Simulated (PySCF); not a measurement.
Identify the unknown among the candidates.

All candidates are C6H5N3.

- Dipole: 4.09 D [wB97X-D/def2-SVPD]
- Polarisability: 86.0 au [wB97X-D/def2-SVPD]
- Triplet: lowest triplet excitation (Tamm–Dancoff): 3.76 eV [TDA wB97X-D/def2-SVPD]
- UV, strongest line: among the 8 lowest singlet transitions: S4 at 6.88 eV (180 nm, f = 0.704) [TDDFT wB97X-D/def2-SVPD]
- Rotational structure: rotational constants A, B, C: 4.055, 1.703, 1.199 GHz [GFN2-xTB]
- UV, first state: lowest singlet excitation: 5.09 eV (244 nm, f = 0.005) [TDDFT wB97X-D/def2-SVPD]

Electronic properties: PySCF, gas phase, density fitting. Levels stand in brackets. Geometry: GFN2-xTB; no solvent, vibrations or thermal averaging.

**Question.** Which candidate is it?
A. `c1ccc2[nH]nnc2c1`
B. `C#Cc1ncc(C)nn1`
C. `C=Cn1ccc(C#N)n1`

**Answer.** A. It is `c1ccc2[nH]nnc2c1`. Numbering: `[cH:1]1[cH:2][cH:3][c:4]2[nH:5][n:6][n:7][c:8]2[cH:9]1`. Its formula, C6H5N3, gives 6 degrees of unsaturation: 2 rings and 4 π bonds in the structure found (Kekulé form). The optimised geometry has point group Cs and is an asymmetric top.

The others, at the same levels:
- `C=Cn1ccc(C#N)n1` fails: its computed lowest singlet excitation is 5.29 eV (234 nm, f = 0.416) (against 5.09 eV), static isotropic polarisability is 91.2 au (against 86.0 au) and rotational constant A is 4.238 GHz (against 4.055 GHz).
- `C#Cc1ncc(C)nn1` fails: its computed lowest singlet excitation is 3.17 eV (391 nm, f = 0.004) (against 5.09 eV), lowest triplet excitation (Tamm–Dancoff) is 2.51 eV (against 3.76 eV) and strongest line among the 8 lowest singlet transitions is S5 at 5.47 eV (226 nm, f = 0.392) (against S4 at 6.88 eV).

Each candidate is one conformer, not necessarily the lowest. Dipoles, sizes and rotational constants follow the conformer. The torsions of the flexible species, by atom-mapped SMILES:
- `[CH2:1]=[CH:2][n:3]1[cH:4][cH:5][c:6]([C:7]#[N:8])[n:9]1`: C1–C2–N3–C4 180°

Run times: 3 timed runs behind this (TDDFT wB97X-D/def2-SVPD; inputs of 14 atoms) needed 39 to 63 s of wall time each, on one thread of Arm Neoverse V2 (where recorded). Some hosts were shared with other jobs, which can slow a run.
